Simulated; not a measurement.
Results of a calculation; reference values are marked as such.
All-electron atom: Rf2+ in [Rn] 5f14 6d2 (not the ground configuration).

Code: a radial shooting solver on a logarithmic mesh with Libxc functionals. Model: scalar-relativistic Kohn-Sham, PBE, spin-polarised, spherical densities, point nucleus; open shells are filled with parallel spins first (spin-orbit coupling, left out, can overturn this in heavy ions).

Energy parts (Ry):
part                        energy
total                  -77047.8554
kinetic                 97219.8161
electron-nucleus      -201037.9575
Hartree                 27956.5030
exchange-correlation    -1186.2171

Orbitals (lengths in bohr, moments of r in powers of bohr; r(90%) holds 90 % of the orbital's charge):
| orbital | occ. | eigenvalue (Ry) | r(90%) |
|---|---|---|---|
| 1s up | 1 | -11637.21 | 0.0211 |
| 1s down | 1 | -11637.21 | 0.0211 |
| 2s up | 1 | -2287.684 | 0.0739 |
| 2s down | 1 | -2287.682 | 0.0739 |
| 2p up | 3 | -1795.112 | 0.0752 |
| 2p down | 3 | -1795.110 | 0.0752 |
| 3s up | 1 | -600.1332 | 0.180 |
| 3s down | 1 | -600.1330 | 0.180 |
| 3p up | 3 | -467.2679 | 0.194 |
| 3p down | 3 | -467.2677 | 0.194 |
| 3d up | 5 | -375.1173 | 0.184 |
| 3d down | 5 | -375.1162 | 0.184 |
| 4s up | 1 | -164.3798 | 0.373 |
| 4s down | 1 | -164.3782 | 0.373 |
| 4p up | 3 | -121.3176 | 0.414 |
| 4p down | 3 | -121.3162 | 0.414 |
| 4d up | 5 | -86.19161 | 0.437 |
| 4d down | 5 | -86.18989 | 0.437 |
| 4f up | 7 | -51.60244 | 0.436 |
| 4f down | 7 | -51.60099 | 0.436 |
| 5s up | 1 | -39.79873 | 0.738 |
| 5s down | 1 | -39.79505 | 0.738 |
| 5p up | 3 | -25.84778 | 0.851 |
| 5p down | 3 | -25.84516 | 0.851 |
| 5d up | 5 | -13.57672 | 0.997 |
| 5d down | 5 | -13.57447 | 0.997 |
| 5f up | 7 | -2.41286 | 1.49 |
| 5f down | 7 | -2.39645 | 1.47 |
| 6s up | 1 | -6.84329 | 1.62 |
| 6s down | 1 | -6.81442 | 1.61 |
| 6p up | 3 | -3.60416 | 2.11 |
| 6p down | 3 | -3.53841 | 2.09 |
| 6d up | 2 | -1.22274 | 3.53 |
| 6d down | 0 | -1.11706 | 3.52 |
| 7s up | 0 | -1.42095 | 4.13 |
| 7s down | 0 | -1.31419 | 4.11 |
| 7p up | 0 | -0.88686 | 5.55 |

The highest occupied level is 6d up at -16.636 eV. The configuration is held as typed, so some empty levels lie below it. Spin moment in Bohr magnetons: 2. Summed over all electrons, <r^2> = 56.32 bohr^2, which gives a Langevin (diamagnetic) susceptibility term of -44.6 x 10^-6 cm^3/mol.

Cost: the calculation behind this took 0.46 s (wall time) on one thread (processor not recorded).
